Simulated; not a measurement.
Cost and result up the ladder for trans-Cr(acnac)2 (C10H16CrN2O2) (31 atoms). Charge 0, multiplicity 5. Geometry: PBE-D4/def2-SVP.

Cartesian coordinates in Å:
```
Cr 0.000 0.001 0.000
O -0.408 0.100 -1.910
C 0.401 0.251 -2.907
C -0.265 0.284 -4.264
C 1.796 0.381 -2.805
C 2.528 0.364 -1.583
C 4.033 0.517 -1.637
N 1.941 0.221 -0.401
H 0.454 0.419 -5.093
H -0.830 -0.658 -4.423
H -1.010 1.106 -4.292
H 2.367 0.505 -3.735
H 4.408 0.622 -2.672
H 4.529 -0.363 -1.175
H 4.353 1.411 -1.060
H 2.595 0.228 0.393
O 0.408 -0.097 1.910
C -0.401 -0.248 2.908
C 0.264 -0.280 4.265
C -1.797 -0.378 2.805
C -2.528 -0.363 1.583
C -4.032 -0.523 1.636
N -1.941 -0.220 0.401
H -0.456 -0.409 5.094
H 1.005 -1.106 4.295
H 0.834 0.659 4.421
H -2.367 -0.501 3.735
H -4.411 -0.590 2.673
H -4.343 -1.442 1.095
H -4.532 0.333 1.137
H -2.594 -0.227 -0.394
```

The program on 2 threads of AMD EPYC 7R13 on a shared host and a share (18 GiB) of an NVIDIA H100 80GB HBM3. Times are rough, and most runs start from the orbitals of an earlier one. CAM-B3LYP-D4/def2-TZVP serves as the yardstick here, not as an exact answer. Differences are given only for rows in sets of like size (and for xTB, whose basis is part of the method), since another set adds its own error. Binding counts from free atoms at the same level (Cr septet, O triplet, C triplet, N quartet, H doublet; other spins of the atoms weren't run), without zero-point energy or a counterpoise term.

The 6-31G sets use Cartesian d functions. B3LYP takes the VWN-RPA correlation. Correlated methods freeze 19 core orbitals; core or outer-core shells of Cr are correlated, in sets that lack core-valence functions. Single mean-field runs in def2-TZVP are fitted with def2-universal-jkfit.

Run but left out: HF/STO-3G (⟨S²⟩ 6.31, where a pure state has 6.00).

Correlated methods converge slowly with the basis.

```
                          level  functions  binding energy per atom (eV)  difference from CAM-B3LYP-D4/def2-TZVP (eV)
                PBE-D4/def2-SVP        307                          4.72                                            –
                       HF/6-31G        187                          3.06                                            –
           r2SCANh-D4/def2-TZVP        575                          4.48                                        -0.05
PBE0-D4/def2-TZVP (with forces)        575                          4.53                                         0.01
                  MP2/def2-TZVP        575                          4.41                                        -0.11
 PBE-D4/def2-TZVP (with forces)        575                          4.65                                         0.13
         CAM-B3LYP-D4/def2-TZVP        575                          4.52                                         0.00
                 B3LYP-D4/6-31G        187                          4.47                                            –
             B3LYP-D4/def2-TZVP        575                          4.51                                        -0.02
            r2SCAN-D4/def2-TZVP        575                          4.51                                        -0.01
               PBE0-D4/def2-SVP        307                          4.60                                            –
```

Problem. Estimate how long each takes.

Solution. HF/6-31G 2.3 s; B3LYP-D4/6-31G 3.9 s; B3LYP-D4/def2-TZVP 4.5 s; PBE0-D4/def2-SVP 4.7 s; PBE-D4/def2-TZVP (with forces) 4.9 s; r2SCAN-D4/def2-TZVP 5.5 s; PBE-D4/def2-SVP 5.5 s; PBE0-D4/def2-TZVP (with forces) 5.5 s; r2SCANh-D4/def2-TZVP 6.5 s; MP2/def2-TZVP 6.5 s; CAM-B3LYP-D4/def2-TZVP 7.5 s. On shared hardware such times vary by a factor of up to 3.
